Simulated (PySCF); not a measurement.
Choosing a molecule for a target property.

Each SMILES stands for a single optimised conformer of the isolated species, non-relativistic unless stated. Electronic properties by PySCF.

Dipoles, sizes and rotational constants follow the conformer. The torsions of the flexible species, by atom-mapped SMILES:
- `[CH2:1]=[C:2]([S:3][SiH3:4])[C:5](=[O:6])[OH:7]`: C1–C2–S3–Si4 -179°, C1–C2–C5–O6 180°, H–O7–C5–C2 180°
- `[O:1]=[C:2]=[C:3]([Cl:4])[C:5]([Cl:6])([Cl:7])[SiH2:8][Cl:9]`: C2–C3–C5–Cl6 23°, C3–C5–Si8–Cl9 -51°
- `[CH3:1][C@H:2]1[CH2:3][CH2:4][Si:5]1([PH2:6])[PH2:7]`: H–P6–Si5–C4 -97°, H–P6–Si5–C4 -5°, H–P7–Si5–C4 -177°, H–P7–Si5–C4 -84°

Task: Wanted: HOMO energy below -9 eV (wB97X-D/def2-SVPD) and electronic spatial extent ⟨r²⟩ about the centre of nuclear charge above 1500 bohr² (wB97X-D/def2-SVPD), at GFN2-xTB geometries. Which candidate meets both?
A. `O=C=C(Cl)C(Cl)(Cl)[SiH2]Cl`
B. `CC1=C(F)[SiH2][Si@H]1C#N`
C. `C[C@H]1CC[Si]1(P)P`
D. `C=C(S[SiH3])C(=O)O`

Result: A. Computed values:
| species | HOMO energy | electronic spatial extent ⟨r²⟩ about the centre of nuclear charge |
| --- | --- | --- |
| CC1=C(F)[SiH2][Si@H]1C#N | -9.84 eV | 1457 bohr² |
| O=C=C(Cl)C(Cl)(Cl)[SiH2]Cl | -9.21 eV | 2257 bohr² |
| C[C@H]1CC[Si]1(P)P | -8.88 eV | 1528 bohr² |
| C=C(S[SiH3])C(=O)O | -8.44 eV | 1118 bohr² |

Task: Wanted: HOMO–LUMO gap above 10.4 eV (wB97X-D/def2-SVPD) and lowest triplet excitation (Tamm–Dancoff) above 2.7 eV (TDA wB97X-D/def2-SVPD), at GFN2-xTB geometries. Which candidate meets both?
A. `CC1=C(F)[SiH2][Si@H]1C#N`
B. `O=C=C(Cl)C(Cl)(Cl)[SiH2]Cl`
C. `C[C@H]1CC[Si]1(P)P`
D. `C=C(S[SiH3])C(=O)O`

Result: C. Computed values:
```
                   species  HOMO–LUMO gap  lowest triplet excitation (Tamm–Dancoff)
        C=C(S[SiH3])C(=O)O        8.20 eV                                   2.86 eV
O=C=C(Cl)C(Cl)(Cl)[SiH2]Cl        8.37 eV                                   2.53 eV
  CC1=C(F)[SiH2][Si@H]1C#N       10.32 eV                                   4.47 eV
        C[C@H]1CC[Si]1(P)P       10.50 eV                                   5.49 eV
```

Task: Wanted: smallest rotational constant above 0.83 GHz (GFN2-xTB) and static isotropic polarisability above 100 au (wB97X-D/def2-SVPD), at GFN2-xTB geometries. Which candidate meets both?
A. `CC1=C(F)[SiH2][Si@H]1C#N`
B. `C[C@H]1CC[Si]1(P)P`
C. `O=C=C(Cl)C(Cl)(Cl)[SiH2]Cl`
D. `C=C(S[SiH3])C(=O)O`

Result: B. Computed values:
```
                   species  smallest rotational constant  static isotropic polarisability
O=C=C(Cl)C(Cl)(Cl)[SiH2]Cl                     0.566 GHz                         115.2 au
  CC1=C(F)[SiH2][Si@H]1C#N                     0.790 GHz                         103.2 au
        C[C@H]1CC[Si]1(P)P                     0.872 GHz                         127.2 au
        C=C(S[SiH3])C(=O)O                     1.011 GHz                          92.8 au
```

Timing: 4 timed runs behind this (TDDFT wB97X-D/def2-SVPD; inputs of 11 to 19 atoms) took 62 s to 2 min of wall time each, on one thread of Arm Neoverse N1 or Arm Neoverse V2. The hosts were shared with other jobs.
